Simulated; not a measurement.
Charge is removed step by step from the 5d down level of the radon ion Rn2+, starting from [Xe] 4f14 5d(up 5, down 5) 6s2 6p4. Calculated with a radial shooting solver on a logarithmic mesh with Libxc functionals: scalar-relativistic Kohn-Sham, PBE, spin-polarised, spherical densities, finite nucleus; open shells are filled with parallel spins first (spin-orbit coupling, left out, can overturn this in heavy ions); Fermi nuclear charge, rms radius 5.6915 fm.

removed (e)  E - E(0) (eV)  eigenvalue (eV)  E minus straight line (eV)
0                    0.000          -65.875                       0.000
0.1                  6.662          -67.444                      -0.720
0.2                 13.482          -69.023                      -1.283
0.3                 20.460          -70.613                      -1.687
0.4                 27.597          -72.212                      -1.932
0.5                 34.895          -73.822                      -2.017
0.6                 42.354          -75.442                      -1.940
0.7                 49.976          -77.071                      -1.701
0.8                 57.761          -78.709                      -1.298
0.9                 65.709          -80.357                      -0.732
1                   73.824          -82.014                       0.000

Removing the whole electron costs 73.824 eV by Delta-SCF, against 65.875 eV from minus the eigenvalue at the starting occupation. Slater's transition state (half an electron removed) gives 73.822 eV. Integrating minus the eigenvalue over the occupation (Janak's theorem) gives 73.863 eV. In this scalar-relativistic scheme the density is built from large components alone, so the theorem holds only approximately. The mean slope of the eigenvalue, de/dn, is 16.1 eV per electron.

Timing: 11 timed runs behind this needed 0.39 to 0.4 s of wall time each (median 0.39 s), on one thread (processor not recorded).
